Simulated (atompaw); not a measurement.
# How hard is this americium (Am) PAW (atompaw) potential?

Am (Z = 95), PAW, made with atompaw 4.2.0.5 (PBEsol, scalar-relativistic). Core [Xe] 4f14 5d10 5f7, reference 6s2 6p6 6d0 7s2 7p0. Waves: 6s (bound): rc 2.10 bohr; 7s (bound): rc 2.00 bohr; 6p (bound): rc 2.05 bohr; 7p (bound, empty): rc 3.00 bohr; 6d (bound, empty): rc 3.00 bohr; 6d channel at 0.55 Ry: rc 3.00 bohr. Local part: bessel scheme, radius 2.40 bohr. Core correction: smooth core density matched at 2.76 bohr. Augmentation charge: sinc compensation charge, radius 2.85 bohr; PAW radius 3.00 bohr; waves and projectors: custom polynom2 7 10 vanderbiltortho.

The pseudo-atom Hamiltonian at the reference potential is diagonalised in spherical Bessel functions j_l(qr) that vanish at 20 bohr, with q² up to the cutoff. All-electron valence levels (Ry): 6s -3.7407, 7s -0.2873, 6p -1.6829, 7p -0.0667, 6d -0.0882.

Q: How do the lowest levels (Ry) of each channel move with the cutoff, and are there ghosts?

A:

```csv
cutoff (Ry),s #1,s #2,p #1,p #2,d #1,d #2,f #1,f #2,Σ f·Δε (mRy)
8,-3.7338,-0.2813,-1.5787,-0.0657,-0.0812,0.0584,0.0975,0.2097,651.4
10,-3.7395,-0.2852,-1.6529,-0.0663,-0.0850,0.0579,0.0975,0.2097,186.9
12,-3.7398,-0.2867,-1.6748,-0.0664,-0.0869,0.0577,0.0975,0.2097,51.4
15,-3.7400,-0.2871,-1.6821,-0.0664,-0.0872,0.0577,0.0975,0.2097,6.7
18,-3.7405,-0.2873,-1.6828,-0.0665,-0.0875,0.0576,0.0975,0.2097,1.3
21,-3.7407,-0.2873,-1.6829,-0.0665,-0.0878,0.0576,0.0975,0.2097,0.3
25,-3.7407,-0.2873,-1.6829,-0.0665,-0.0880,0.0576,0.0975,0.2097,0.2
30,-3.7407,-0.2873,-1.6829,-0.0666,-0.0880,0.0576,0.0975,0.2097,0.2
400,-3.7407,-0.2873,-1.6829,-0.0666,-0.0882,0.0575,0.0975,0.2097,0.0
```

Result: no extra level below or beside the all-electron valence levels (s, p, d, f tested); 10 mRy is reached at 15 Ry and 1 mRy at 21 Ry.

Timing: the atompaw run behind this needed 10 s of wall time on one thread (processor not recorded).
